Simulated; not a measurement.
Species: Bk LXXXIII. Configuration: [Ne] 3s2 3p3.

All-electron calculation, scalar-relativistic Kohn-Sham, LDA (Slater exchange, VWN5 correlation), spin-polarised, spherical densities, finite nucleus; open shells are filled with parallel spins first (spin-orbit coupling, left out, can overturn this in heavy ions); Fermi nuclear charge, rms radius 5.82 fm (estimated from 0.836 A^(1/3) + 0.57 fm). Program: a radial shooting solver on a logarithmic mesh with Libxc functionals.

Energy parts (eV):
part                       energy
total                  -621008.18
kinetic                 788798.68
electron-nucleus      -1450001.75
Hartree                  46105.99
exchange-correlation     -5911.09

Orbitals (lengths in bohr, moments of r in powers of bohr; <r^-3> diverges for s and p1/2):
[
 {"orbital": "1s up", "occ.": "1", "eigenvalue (eV)": "-139949.6", "<r^2>": "0.0002248", "<1/r>": "135.2", "<r^-3>": "-"},
 {"orbital": "1s down", "occ.": "1", "eigenvalue (eV)": "-139931.8", "<r^2>": "0.0002248", "<1/r>": "135.2", "<r^-3>": "-"},
 {"orbital": "2s up", "occ.": "1", "eigenvalue (eV)": "-32872.95", "<r^2>": "0.003273", "<1/r>": "32.21", "<r^-3>": "-"},
 {"orbital": "2s down", "occ.": "1", "eigenvalue (eV)": "-32858.07", "<r^2>": "0.003271", "<1/r>": "32.21", "<r^-3>": "-"},
 {"orbital": "2p up", "occ.": "3", "eigenvalue (eV)": "-28243.34", "<r^2>": "0.002986", "<1/r>": "26.11", "<r^-3>": "61010"},
 {"orbital": "2p down", "occ.": "3", "eigenvalue (eV)": "-28224.89", "<r^2>": "0.002984", "<1/r>": "26.11", "<r^-3>": "61000"},
 {"orbital": "3s up", "occ.": "1", "eigenvalue (eV)": "-13173.58", "<r^2>": "0.01883", "<1/r>": "12.66", "<r^-3>": "-"},
 {"orbital": "3s down", "occ.": "1", "eigenvalue (eV)": "-13125.72", "<r^2>": "0.01885", "<1/r>": "12.65", "<r^-3>": "-"},
 {"orbital": "3p up", "occ.": "3", "eigenvalue (eV)": "-11846.92", "<r^2>": "0.01980", "<1/r>": "10.95", "<r^-3>": "17840"},
 {"orbital": "3p down", "occ.": "0", "eigenvalue (eV)": "-11799.41", "<r^2>": "0.01983", "<1/r>": "10.94", "<r^-3>": "17830"}
]

The highest occupied level is 3p up at -11846.9 eV. Spin moment in Bohr magnetons: 3. Summed over all electrons, <r^2> = 0.1220 bohr^2, which gives a Langevin (diamagnetic) susceptibility term of -0.0966 x 10^-6 cm^3/mol.

Cost: the run behind this took 0.11 s (wall time) on one thread (processor not recorded).
